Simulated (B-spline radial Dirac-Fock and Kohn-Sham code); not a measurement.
# Scattering functions of Am

System: the Am atom in the configuration [Rn] 5f7 6d2 (not the ground configuration).

Calculated with a B-spline atomic structure program, using relativistic Hartree-Fock (Dirac-Fock) wave functions, averaged over the configuration. f₀ is the Fourier transform of the spherical electron density, S the Waller-Hartree incoherent function, and s = sin θ/λ. The electron scattering factor follows from the Mott-Bethe formula f_e = 0.023934 Å⁻¹·(Z − f₀)/s².

```tsv
s (Å⁻¹)	f₀	S	f_e (Å)
0	95.000	0.000	–
0.05	93.284	2.183	16.431
0.1	89.580	5.656	12.973
0.15	85.120	9.111	10.510
0.2	80.346	12.335	8.768
0.25	75.616	15.288	7.423
0.3	71.172	18.065	6.337
0.35	67.118	20.697	5.448
0.4	63.460	23.158	4.718
0.45	60.158	25.441	4.118
0.5	57.157	27.572	3.623
0.6	51.869	31.522	2.868
0.7	47.326	35.176	2.329
0.8	43.387	38.567	1.930
0.9	39.956	41.712	1.626
1	36.946	44.619	1.389
1.1	34.270	47.270	1.201
1.2	31.854	49.649	1.050
1.4	27.610	53.664	0.823
1.6	24.006	56.972	0.664
1.8	21.017	59.878	0.547
2	18.636	62.539	0.457
2.5	14.858	68.408	0.307
3	12.733	73.168	0.219
3.5	11.007	76.781	0.164
4	9.373	79.485	0.128
5	6.797	83.294	0.084
6	5.387	85.932	0.060
```

f₀ starts at the number of electrons, 95, and has fallen to half at s ≈ 0.70 Å⁻¹. The sum of ⟨r²⟩ over the electrons is 105.9 bohr². It fixes the forward electron scattering factor, f_e(0) = (a₀/3)Σ⟨r²⟩ = 18.675 Å.
